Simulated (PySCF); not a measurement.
Precursor series Zn F-N(CH3)2. All species are isolated molecules in the gas phase. One relaxed conformer stands for each flexible species; it need not be the lowest.

Method: TPSSh-D3(BJ)/def2-TZVP // TPSS-D3(BJ)/def2-SVP run with PySCF. All candidates: neutral, multiplicity 1. 

```
Quantity          Value
-------------  --------
LUMO           -0.56 eV
HOMO–LUMO gap   4.47 eV
HOMO           -5.03 eV
```

Question: Name which member has these values.
(A) [Zn(N(CH3)2)2]
(B) [Zn(F)2]
(C) [Zn(F)(N(CH3)2)]

Answer: A, [Zn(N(CH3)2)2]. The others give [Zn(F)2]: -2.38 eV, 7.05 eV, -9.43 eV; [Zn(F)(N(CH3)2)]: -1.32 eV, 4.19 eV, -5.51 eV
